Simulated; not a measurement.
`N=C[SiH2]O` + `O[SiH2]F` → `O[SiH2]O[SiH2]F` + `C=N`  (ligand exchange at the Si–C bond)

Program: an electronic-structure code. Geometries: PBE0-D4/def2-TZVP. ΔE: electronic, gas phase. CBS: MP2 limit from def2 TZ/QZ plus the TZ coupled-cluster correction, frozen cores. This one scheme is used for every species. DFT in def2-TZVPP. One conformer a species, not always the lowest.

(1) Is it downhill or uphill in electronic energy at CCSD(T)/CBS, and by how much? (Estimate.)

(2) What do these levels give: PBE-D4, r2SCAN-D4, HF/def2-SVP, CCSD/def2-SVP, CCSD/def2-TZVPP, MP2/def2-QZVPP? (Best estimate.)

Largest T1 diagnostic among the species: 0.012.

Results:

(1) The program gave: Downhill: ΔE = -127.6 kJ/mol.

(2) The calculation gave: PBE-D4 -109.3, r2SCAN-D4 -123.1, HF/def2-SVP -139.8, CCSD/def2-SVP -123.8, CCSD/def2-TZVPP -132.0, MP2/def2-QZVPP -129.6 kJ/mol.

Leaving LDA and LC-ωPBE aside and taking each functional with its dispersion term where it has one, the values, not all of them listed here, spread over 29.8 kJ/mol, from BHLYP-D4 to revPBE-D4. LDA lies +5.4 kJ/mol from PBE without D4. At CCSD(T), def2-SVP lies +7.0 kJ/mol from the extrapolated value and def2-TZVPP −0.5 kJ/mol. From PBE to PBE0 (25 % exact exchange), in def2-TZVPP and without D4, ΔE moves by −7.7 kJ/mol.

Wall times of runs on species here (5 to 10 atoms): revPBE-D4/def2-TZVPP single point (4 runs), 1.1 to 2.1 s each; PBE0-D4/def2-TZVP vibrational analysis (4 runs), 11 s to 2 min each. They ran on 2 to 4 threads of Arm Neoverse V1 or Arm Neoverse V2 (where recorded). Some hosts were shared with other jobs. The program was a development build.
